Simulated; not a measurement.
Reactions of CH₉GeNSi (`N[CH]([SiH3])[GeH3]`).

Computed with an electronic-structure code on PBE0-D4/def2-TZVP structures; ΔE is electronic, products minus reactants. CCSD(T)/CBS is the MP2 limit (def2-TZVPP, def2-QZVPP) plus CCSD(T) − MP2 in def2-TZVPP, frozen cores. Elements past krypton have def2 core potentials. For Ge, Se, Te outer-core shells are correlated without core-valence functions, which leaves a few kJ/mol of doubt a bond. Scalar relativity is left out up to krypton. One conformer a species, not always the lowest.

(1) Order these by ΔE at CCSD(T)/CBS, lowest first. (Best estimate.)
A. `N[CH]([SiH3])[GeH3]` + `B[NH][AlH2]` → `B[NH][GeH3]` + `N[CH]([AlH2])[SiH3]`
B. `N[CH]([SiH3])[GeH3]` + `[NH2][GeH2][F]` → `[F][GeH2][NH][GeH3]` + `NC[SiH3]`
C. `N[CH]([SiH3])[GeH3]` + `O=C[TeH]` → `O=C[Te][SiH3]` + `N[CH2][GeH3]`
D. `N[CH]([SiH3])[GeH3]` + CH₃NH₂ → `CNC(N)[SiH3]` + GeH₄
E. `N[CH]([SiH3])[GeH3]` + H₂Se → `NC([SiH3])[SeH]` + GeH₄
F. `N[CH]([SiH3])[GeH3]` + `F[B](F)[AlH2]` → `F[B]([AlH2])[SiH3]` + `N[CH](F)[GeH3]`
G. `N[CH]([SiH3])[GeH3]` + `O[SiH2][Se][SiH3]` → `[SiH3][Se][GeH3]` + `NC([SiH3])[SiH2]O`
H. `N[CH]([SiH3])[GeH3]` + `FC(S)S` → `S[CH](S)[GeH3]` + `NC(F)[SiH3]`

Largest T1 diagnostic: 0.016, for `O=C[TeH]`.

Answers

(1) C (-15.6 kcal/mol), H (-7.6 kcal/mol), B (-4.8 kcal/mol), G (+0.4 kcal/mol), E (+7.1 kcal/mol), D (+9.3 kcal/mol), A (+17.9 kcal/mol), F (+59.1 kcal/mol).

Wall-clock times of runs on species here (3 to 15 atoms): PBE0-D4/def2-TZVPP single point (24 runs), 0.56 to 4.9 s each on 2 to 4 threads; CCSD(T)/def2-TZVPP single point (24 runs), 1.4 s to 18 min each on 2 to 4 threads, plus one NVIDIA H100 GPU for 2 of the runs. They ran on various AMD EPYC, Arm Neoverse and Intel Xeon processors (where recorded). Some hosts and some GPUs were shared, and the program was a development build.
